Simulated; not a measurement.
A nudged elastic band was laid between two geometries of CH5NSSi (9 atoms, charge 0, multiplicity 1).

Theory: RKS PBE0-D4/def2-SVP.

```yaml
movable_images: 7
climbing_image: yes
spring: 5.0 eV/Å²
optimiser: quadratic models (default)
start_path: through a guess of the saddle point
force_threshold: 0.05 eV/Å
iteration_limit: 60
end_points: relaxed
```

Initial state:

```xyz
9
Properties=species:S:1:pos:R:3
Si 0.234 1.281 0.197
N -0.344 -0.388 0.332
C -0.037 -1.414 -0.492
S -0.565 -2.953 -0.352
H -0.071 1.814 -1.161
H -0.504 2.034 1.248
H 1.705 1.359 0.433
H -0.965 -0.657 1.094
H 0.636 -1.121 -1.318
```

Final state:

```xyz
9
Properties=species:S:1:pos:R:3
Si 0.190 1.488 0.328
N -0.331 -0.213 0.348
C 0.214 -0.961 -0.605
S -0.316 -2.607 -0.562
H -0.185 2.119 -0.965
H -0.546 2.147 1.451
H 1.656 1.579 0.562
H -1.002 -0.566 1.046
H 0.407 -3.031 -1.620
```

Problem. What changes between the two ends?

Solution. Bonds broken: C3–H9. Bonds formed: S4–H9.

Problem. What energy profile does the band end with?

Solution. The forces met the threshold. The highest image is number 4 of 0 to 8, 2.98 eV above the first end and 1.24 eV above the last; the last end lies 1.74 eV above the first. Neighbouring images differ by up to 1.5 eV, so the band resolves the path poorly. A vibrational analysis at the climbing image gives one clearly imaginary mode, 1574i cm⁻¹: a first-order saddle point. The orbitals stay closed-shell, which can raise the energy where a bond breaks towards radicals; this wasn't checked here.

```tsv
image	path coordinate (Å)	energy (eV)	C3–H9 (Å)	S4–H9 (Å)
0	0.00	0.00	1.10	2.39
1	0.36	0.03	1.10	2.37
2	0.72	0.53	1.10	2.13
3	1.09	1.98	1.17	1.79
4	1.45	2.98	1.41	1.48
5	1.75	2.52	1.72	1.36
6	2.05	1.96	2.03	1.34
7	2.35	1.76	2.27	1.35
8	2.66	1.74	2.31	1.35
```

Problem. What is the geometry of the highest image?

Solution. 
```xyz
9
Properties=species:S:1:pos:R:3
Si 0.199 1.403 0.267
N -0.358 -0.287 0.342
C 0.108 -1.152 -0.544
S -0.396 -2.811 -0.520
H -0.195 2.014 -1.030
H -0.490 2.095 1.396
H 1.675 1.460 0.447
H -1.033 -0.617 1.048
H 0.579 -2.151 -1.422
```

Time of the run: 2.2 min on 2 threads of Arm Neoverse V2, with other jobs on the host, peak memory 0.18 GiB.
